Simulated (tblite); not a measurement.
Compound: C4H8F3NSi2.
Numbering: `[CH:1]#[C:2][CH2:3][SiH2:4][NH:5][SiH2:6][C:7]([F:8])([F:9])[F:10]` (hydrogens: H11 on C1; H12, H13 on C3; H14, H15 on Si4; H16 on N5; H17, H18 on Si6)

Structure optimised with GFN2-xTB, isolated species.

Problem. List the bond lengths, angles and torsions at this level.

Solution. 
```csv
bond,length (pm)
C1≡C2,119.7
C2–C3,144.1
C3–Si4,191.0
Si4–N5,176.5
N5–Si6,171.2
Si6–C7,193.3
"C7–F8, C7–F9, C7–F10",134.9
C1–H11,104.9
"C3–H12, C3–H13",109.3
"Si4–H14, Si4–H15",146.1
N5–H16,100.8
"Si6–H17, Si6–H18",146.1
```

Bonds in one row agree within 1 pm and their mean is given. A selection of angles:
```csv
angle,degrees
C1–C2–C3,179.7
C2–C3–Si4,111.5
C3–Si4–N5,103.1
Si4–N5–Si6,132.4
N5–Si6–C7,104.0
Si6–C7–F8,113.3
Si6–C7–F9,112.1
F8–C7–F9,105.7
H16–N5–Si4,114.1
H16–N5–Si6,113.4
```

Dihedral angles: C2–C3–Si4–N5 178° (antiperiplanar); C3–Si4–N5–Si6 180° (antiperiplanar); Si4–N5–Si6–C7 -11° (synperiplanar); N5–Si6–C7–F8 -63° (synclinal). The mirror-image conformer, all signs reversed, is as good.

All 3 C–F bonds measure 1.349 to 1.350 Å. Of the pairs four or more bonds apart, Si4···F10 is among the closest relative to their van der Waals radii: 3.22 Å, 90 % of the sum of Bondi's values. Si4 (SiH2 silicon) is distorted tetrahedral (angles from 103.1° to 113.3°). The 2 C–C bonds span 1.197 Å (C1≡C2, drawn triple) to 1.441 Å (C2–C3, drawn single), a spread of 0.244 Å. The N–Si distances run from 1.712 Å (N5–Si6, drawn single) to 1.765 Å (Si4–N5, drawn single), a spread of 0.053 Å. Si6 (SiH2 silicon) is distorted tetrahedral (angles from 104.0° to 114.8°). N5 (nitrogen bridging silicon atoms) is planar (angles 132.4°, 114.1° and 113.4°, sum 359.8°, 0.03 Å off the plane of its three neighbours).

Point group: C1 (no symmetry element, even within 0.4 Å). Its GFN2-xTB frequencies are all real (lowest 22 cm⁻¹). The numbers are those of one conformer.

The run took 1.5 s of wall time on one thread of an Arm Neoverse V1, shared host. This is the geometry optimisation.

All values are computed, not measured.
